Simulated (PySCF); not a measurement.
## Spinor energies of Ds⁸⁴⁺ (darmstadtium, charge +84)

Start: [Ar] 3d8; 3d3/2 filled at m_j = -3/2, -1/2, +1/2, +3/2; 3d5/2 filled at m_j = -1/2, +1/2, +3/2, +5/2. Calculated with PySCF 2.14 in an even-tempered Gaussian basis (14 s from 36 bohr⁻², ratio 2.8; 13 p from 47 bohr⁻², ratio 2.8; 8 d from 47 bohr⁻², ratio 2.8; 3 f from 160 bohr⁻², ratio 3): generalised Hartree-Fock with the X2C-1e Hamiltonian and a Gaussian nucleus; one run each with spin-orbit coupling (SO) switched off, then screened by Boettger's factors.

```csv
spinor shell,electrons,"ε, spin-free (eV)","ε, screened SO (eV)",weight of nominal j (screened SO),"rms radius, screened SO (bohr)"
1s1/2,2,-190003.5,-189738.6,1.000,0.0112
2s1/2,2,-43847.2,-43761.6,1.000,0.0458
2p1/2,2,-35164.3,-42746.7,1.000,0.0375
2p3/2,4,-35164.3,-32919.6,1.000,0.0495
3s1/2,2,-16229.7,-16205.0,1.000,0.116
3p1/2,2,-13819.3,-15766.5,1.000,0.109
3p3/2,4,-13819.3,-13213.7,1.000,0.131
3d3/2,4,-12354.5,-12622.7,1.000,0.111
3d5/2,4,-12354.5,-12166.5,1.000,0.116
```

```
   quantity     spin-free   screened SO
E (hartree)  -36659.90260  -36975.01640
        M_J             4             4
       ⟨J²⟩        20.000        20.000
       ⟨L²⟩        12.000        13.853
       ⟨S²⟩         2.000         2.059
```

Each row is a mean over spinors that exchange with the open shell spreads, by up to 59.715 eV (3p3/2).

Breit and QED terms are absent; they matter most for the inner s and p1/2 levels.

Densities and radii are taken from the X2C orbitals without a picture-change correction, which distorts them close to the nucleus.

Without spin-orbit coupling the j labels of p, d and f shells carry no meaning; the spin-free column gives the mean over the occupied spinors of each nl shell.

Run times: of two timed runs behind this, the shorter took 7.2 s of wall time and the longer 13 s, on one thread of AMD EPYC 7R43. The hosts were shared, so the times are rough. Work shared with other runs, such as the integrals, isn't counted.
